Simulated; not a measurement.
Consider the formal exchange of groups at a Zn–C bond: `Cl[CH2][ZnH]` + `C[SiH2]F` → `C[SiH](F)[ZnH]` + `CCl`.

Program: an electronic-structure code. Geometries: PBE0-D4/def2-TZVP. ΔE: electronic, gas phase. CCSD(T)/CBS is the MP2 limit (def2-TZVPP, def2-QZVPP) plus CCSD(T) − MP2 in def2-TZVPP, frozen cores. This one scheme is used for every species. Functionals use def2-TZVPP. Scalar relativity is left out up to krypton.

`Cl[CH2][ZnH]`:

```xyz
6

Cl   -1.655    0.071   -1.057
C    -0.443    0.488    0.214
Zn    1.050   -0.743   -0.069
H    -0.198    1.540    0.077
H    -0.948    0.377    1.173
H     2.193   -1.733   -0.338
```

`C[SiH2]F`:

```xyz
8

C     0.817   -0.400    0.377
Si   -0.722    0.323   -0.361
F    -1.127    1.648    0.448
H     0.662   -0.665    1.425
H     1.102   -1.307   -0.164
H     1.649    0.305    0.318
H    -0.515    0.717   -1.777
H    -1.866   -0.619   -0.266
```

`C[SiH](F)[ZnH]`:

```xyz
9

C    -0.050    0.341    1.347
Si    0.627   -0.145   -0.325
F     1.352   -1.585   -0.156
Zn   -1.009   -0.330   -2.072
H    -0.482    1.345    1.297
H    -0.830   -0.346    1.683
H     0.746    0.353    2.097
H     1.720    0.816   -0.668
H    -2.075   -0.449   -3.202
```

`CCl`:

```xyz
5

C    -0.030   -0.125   -0.069
Cl    0.337    1.393    0.771
H    -0.542   -0.790    0.622
H     0.903   -0.573   -0.402
H    -0.668    0.095   -0.922
```

```
             level  ΔE (kcal/mol)
         r2SCAN-D4           -5.8
           ωB97X-V           -5.8
           ωB97M-V           -5.6
            B2PLYP           -5.1
     HF/def2-TZVPP           -5.8
   CCSD/def2-TZVPP           -4.7
CCSD(T)/def2-TZVPP           -4.4
      HF/CBS(def2)           -5.6
```

Question: What does CCSD(T)/CBS give? (Estimate.)

Answer: the program gave: -4.8 kcal/mol. The listed levels differ from it by -1.0, -1.0, -0.8, -0.3, -1.0, 0.1, 0.4, -0.8 kcal/mol.

Largest T1 diagnostic among the species: 0.014.

In def2-TZVPP, CCSD(T) changes the Hartree–Fock value by +1.4 kcal/mol (the triples alone add +0.2 kcal/mol) and MP2 changes it by +2.9 kcal/mol.

CCSD(T)/CBS has its own doubt, a few kJ/mol, so smaller differences from it don't rank the levels.

Wall-clock times of runs on species here (5 to 9 atoms): PBE0-D4/def2-TZVPP single point (4 runs), 1.3 to 2.5 s each on 2 to 4 threads; r2SCAN-D4/def2-TZVPP single point (4 runs), 2.9 to 4.6 s each on 2 to 4 threads; wB97X-V/def2-TZVPP single point (4 runs), 3.8 to 7 s each on 2 to 4 threads; wB97M-V/def2-TZVPP single point (4 runs), 4.9 to 10 s each on 2 to 4 threads; PBE0-D4/def2-TZVP relaxation (4 runs), 6.5 to 14 s each on 2 to 4 threads; PBE0-D4/def2-TZVP vibrational analysis (3 runs), 16 to 59 s each on 2 threads. They ran on AMD EPYC 7R13 or Arm Neoverse V2 (where recorded). Some hosts were shared with other jobs. The program was a development build.
